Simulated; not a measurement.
Consider the redistribution: `O[Si](O)(O)Cl` + `C=C[Si](N)(N)Cl` → `C=C[Si](O)(O)O` + `N[Si](N)(Cl)Cl`.

Program: an electronic-structure code. Geometries: PBE0-D4/def2-TZVP. ΔE: electronic, gas phase. CCSD(T)/CBS is the MP2 limit (def2-TZVPP, def2-QZVPP) plus CCSD(T) − MP2 in def2-TZVPP, frozen cores. DFT in def2-TZVPP. B3LYP here is the variant with VWN-RPA as its local correlation; programs differ in this. Each species was taken in one conformer, which may not be the lowest.

| level | ΔE (kJ/mol) |
| --- | --- |
| ωB97M-V | 0.5 |
| B3LYP | -0.2 |

Question: What does CCSD(T)/CBS give? (An estimate is asked.)

Answer: Computed: +1.5 kJ/mol. The listed levels differ from it by -1.0, -1.7 kJ/mol.

Largest T1 diagnostic among the species: 0.012.

CCSD(T)/CBS has its own doubt, a few kJ/mol and more with outer-core shells, so smaller differences from it don't rank the levels.

Wall times of runs on species here: PBE0-D4/def2-TZVP vibrational analysis (3 runs), 70 s to 4.5 min each. They ran on 4 threads of various AMD EPYC, Arm Neoverse and Intel Xeon processors. Shared hosts; development build.
